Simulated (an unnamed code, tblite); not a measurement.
Cost and result up the ladder for Na(C5H4Me) (C6H7Na) (14 atoms). The state is a singlet with charge 0. Geometry: PBE-D4/def2-SVP.

```xyz
14

Na   -1.813   -0.977   -0.963
C     0.489   -0.115   -0.183
C     1.810   -0.517   -0.786
C    -0.291    1.030   -0.543
C    -1.390    1.137    0.368
C    -1.298    0.054    1.294
C    -0.143   -0.718    0.951
H     1.990   -1.610   -0.710
H     2.666   -0.022   -0.274
H     1.882   -0.240   -1.858
H    -0.042    1.745   -1.341
H    -2.138    1.943    0.386
H    -1.963   -0.123    2.151
H     0.242   -1.587    1.506
```

The unnamed code on 4 threads of Arm Neoverse N1 on a shared host; xTB runs through tblite. Times are rough, summed over both states, and most runs start from the orbitals of an earlier one. PBE0-D4/def2-TZVP serves as the yardstick here, not as an exact answer. Differences are given only for rows in sets of like size (and for xTB, whose basis is part of the method), since another set adds its own error. The other state is a doublet.

The xTB rows come from tblite. Correlated methods freeze 7 core orbitals; core or outer-core shells of Na are correlated, in sets that lack core-valence functions. The rows differ in basis, and correlated rows in double-zeta sets carry the largest basis error.

Run but left out: MP2/def2-SVP (charge +1 doublet: ⟨S²⟩ 0.97, where a pure state has 0.75).

Correlated methods converge slowly with the basis, most of all in double-zeta sets.

Raw xTB energies of ions are shifted by several eV.

```json
{"level": "GFN2-xTB", "functions": "35"}
{"level": "GFN1-xTB", "functions": "42"}
{"level": "LDA (SPW92)/def2-TZVP", "functions": "260", "wall time": "9 s"}
{"level": "PBE-D4/def2-TZVP", "functions": "260", "wall time": "19 s"}
{"level": "PBE0-D4/def2-TZVP", "functions": "260", "wall time": "50 s"}
{"level": "CCSD(T)/def2-SVP", "functions": "134", "wall time": "3.6 min"}
```

**Question.** Estimate what each level gives for the vertical IE (eV).

**Answer.** 
```csv
level,vertical IE (eV),difference from PBE0-D4/def2-TZVP (eV),remarks
GFN2-xTB,11.25,4.48,–
GFN1-xTB,12.05,5.27,–
LDA (SPW92)/def2-TZVP,7.03,0.25,–
PBE-D4/def2-TZVP,6.80,0.02,–
PBE0-D4/def2-TZVP,6.78,0.00,–
CCSD(T)/def2-SVP,6.57,–,spin-contaminated (⟨S²⟩ 0.97) (+1 doublet)
```
